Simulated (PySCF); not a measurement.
## $^{15}$N chemical shifts

Non-relativistic, one averaged value for each set of equivalent atoms, a single conformation, isolated molecule. GIAO PBE0/pcSseg-1 shieldings; geometry from GFN2-xTB; PySCF 2.14.

Shieldings were converted by a linear fit to measured shifts: $^{15}$N (scatter 6.3 ppm rms vs CH3NO2, solution or neat liquid). Occasional misses reach two or three times the rms, and more in compound classes unlike the fitted ones.

Q: Give the $^{15}$N shifts of `CCN(N)C1CC1`, `CCN1CCCN1`, `CC(C)=NN(C)C`, `C[SiH2][C@@H]1[SiH2]N[SiH2][SiH2]S1`, `NP1CCSCC1`, `CN(N)C1CCC1`, `CN(C)[Si@H]1[SiH2][SiH2]S[SiH2]1`.

A: 
```tsv
compound	environment	δ (ppm)
[CH3:1][CH2:2][N:3]([NH2:4])[CH:5]1[CH2:6][CH2:7]1	N4: nitrogen bonded to O or N	-289.3
[CH3:1][CH2:2][N:3]([NH2:4])[CH:5]1[CH2:6][CH2:7]1	N3: nitrogen bonded to O or N	-294.6
[CH3:1][CH2:2][N:3]1[CH2:4][CH2:5][CH2:6][NH:7]1	N3: nitrogen bonded to O or N	-281.5
[CH3:1][CH2:2][N:3]1[CH2:4][CH2:5][CH2:6][NH:7]1	N7: nitrogen bonded to O or N	-293.6
[CH3:1][C:2]([CH3:3])=[N:4][N:5]([CH3:6])[CH3:7]	N4: imine nitrogen	-49.0
[CH3:1][C:2]([CH3:3])=[N:4][N:5]([CH3:6])[CH3:7]	N5: nitrogen bonded to O or N	-285.7
C[SiH2][C@@H]1[SiH2]N[SiH2][SiH2]S1	nitrogen bonded to 2 Si, H, in a 6-membered ring	-400.1
NP1CCSCC1	nitrogen bonded to P, 2 H	-359.9
[CH3:1][N:2]([NH2:3])[CH:4]1[CH2:5][CH2:6][CH2:7]1	N2: nitrogen bonded to O or N	-301.2
[CH3:1][N:2]([NH2:3])[CH:4]1[CH2:5][CH2:6][CH2:7]1	N3: nitrogen bonded to O or N	-304.1
CN(C)[Si@H]1[SiH2][SiH2]S[SiH2]1	nitrogen bonded to 2 C, Si	-391.4
```

Time and hardware: 7 timed runs behind this (PBE0/pcSseg-1 NMR shielding; inputs of 17 to 21 atoms) took 22 s to 1.9 min of wall time each (median 88 s), on one thread of Arm Neoverse N1 or Intel Xeon at 2.5 GHz (where recorded). Some hosts were shared, so the times are rough.
